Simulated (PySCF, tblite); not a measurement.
Isomers of C7H12N2Si. Method: GFN2-xTB as coded in tblite; computed harmonic values from a numerical Hessian at the method's own geometry, unscaled. Against measured fundamentals such values can be off by several per cent, at times by over 20. Modes of hydrogen on silicon can be 10 to 20 % off. One conformer each.

Electronic energies: PBE0/pcSseg-1 single points on the GFN2-xTB geometries (PySCF, gas phase).

| SMILES | electronic energy, lowest = 0 (kcal/mol) |
| --- | --- |
| CN[SiH2]Cc1ccccn1 | 6.1 |
| CNC[SiH2]c1ccccn1 | 28.9 |
| C=Cc1cnn([SiH](C)C)c1 | 11.3 |
| CN[Si@@H](C)c1ccccn1 | 0.0 |

Task: How do GFN2-xTB zero-point energies change the relative energies?

Result: 
```json
{"SMILES": "CN[Si@@H](C)c1ccccn1", "ZPE (kcal/mol)": "109.2", "of it from modes above 1550 cm⁻¹": "55.7", "electronic (kcal/mol)": "0.0", "with ZPE, lowest = 0 (kcal/mol)": "0.0", "lowest mode (cm⁻¹)": "23", "rings": "1"}
{"SMILES": "CN[SiH2]Cc1ccccn1", "ZPE (kcal/mol)": "108.7", "of it from modes above 1550 cm⁻¹": "54.7", "electronic (kcal/mol)": "6.1", "with ZPE, lowest = 0 (kcal/mol)": "5.6", "lowest mode (cm⁻¹)": "32", "rings": "1"}
{"SMILES": "C=Cc1cnn([SiH](C)C)c1", "ZPE (kcal/mol)": "108.5", "of it from modes above 1550 cm⁻¹": "56.2", "electronic (kcal/mol)": "11.3", "with ZPE, lowest = 0 (kcal/mol)": "10.6", "lowest mode (cm⁻¹)": "6", "rings": "1"}
{"SMILES": "CNC[SiH2]c1ccccn1", "ZPE (kcal/mol)": "108.3", "of it from modes above 1550 cm⁻¹": "54.0", "electronic (kcal/mol)": "28.9", "with ZPE, lowest = 0 (kcal/mol)": "28.0", "lowest mode (cm⁻¹)": "6i", "rings": "1"}
```

The zero-point energies span 0.9 kcal/mol, from `CNC[SiH2]c1ccccn1` to `CN[Si@@H](C)c1ccccn1`. Slightly imaginary modes are left out of the zero-point energy: `CNC[SiH2]c1ccccn1` 6.4i cm⁻¹. The order is unchanged.

Task: And how do the electronic energies of GFN2-xTB itself compare?

Result: `CN[Si@@H](C)c1ccccn1` 12.0; `CN[SiH2]Cc1ccccn1` 0.0; `C=Cc1cnn([SiH](C)C)c1` 18.0; `CNC[SiH2]c1ccccn1` 31.2 kcal/mol, lowest = 0. Against the energies above, taken from the same isomer `CN[Si@@H](C)c1ccccn1`, the largest difference is 18.1 kcal/mol.

Wall time of the runs with 22 atoms in the input: PBE0/pcSseg-1 NMR shielding in PySCF (4 runs), 49 s to 2.1 min each. They ran on one thread of Arm Neoverse N1 or Arm Neoverse V1. Each time covers all that its run computed. The hosts were shared with other jobs.
